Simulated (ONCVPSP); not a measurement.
**actinium (Ac): ONCV pseudisation with PBE, scalar-relativistic reference atom.**

- Element: actinium (Ac)
- Generator: ONCVPSP 4.0.1
- Type: optimised norm-conserving Vanderbilt (ONCV)
- Functional: PBE
- Relativity: scalar-relativistic
- Frozen core: [Xe] 4f14 5d10
- Valence charge: 11
- Reference configuration: 6s2 6p6 6d1 (charge +2)
- Partial waves: 6s: rc 1.80 bohr, ncon 5, nbas 8, qcut 2.8 1/bohr, 1 projector; 6p: rc 2.30 bohr, ncon 5, nbas 8, qcut 4.2 1/bohr, 2 projectors, debl 0.7 Ha; 6d: rc 4.00 bohr, ncon 4, nbas 8, qcut 3.5 1/bohr, 2 projectors, debl 3.7 Ha; f scattering state at 0.18 Ha: rc 4.25 bohr, ncon 3, nbas 6, qcut 2.8 1/bohr, 2 projectors, debl 2.3 Ha
- Local potential: polynomial inside 1.25 bohr (lpopt 5, dvloc0 0 Ha)
- Core correction: Teter function fitted to the true core (icmod 2), fcfact 0.55

In the p channel the program set the typed energies aside and used -1.194, 0.250 Ha. In the f channel the program set the typed energies aside and used -0.446, 0.050 Ha.

Poles of the logarithmic derivatives, all-electron (AE) and pseudo (PS). s: poles at -0.3 (AE) and -0.4, 4.0 (PS) Ha. p: poles at -0.4 (AE) and -0.4 (PS) Ha. d: poles at -0.3, 1.2, 3.5 (AE) and -0.4, 1.1, 3.5 (PS) Ha. f: poles at -0.4, 0.5, 2.0, 4.2 (AE) and -0.4, -0.3, 0.6, 4.2 (PS) Ha. Test radii: s 1.83, p 2.34, d 4.06, f 4.31 bohr.

* Cutoffs needed: 46 Ha and 53 Ha (the cutoffs (Ha) at which the residual kinetic energy of the hardest occupied pseudo-wave falls to 1 and 0.1 mHa per electron)
* Ghost test: ghosts flagged at negative energy: s at -232.1 eV, p at -22.7 eV, f at -8.1 eV; GHOST(+) flagged for d at 83.0 eV; a true bound ghost makes a file unfit for plane-wave use
* Configuration tests: 2 of 4 tests not solved or not reliable
* rms error of d²Exc/dni dnj: 4.99 mHa without and 0.66 mHa with the model core

The ONCVPSP run behind this took 5.5 s on one thread (processor not recorded).
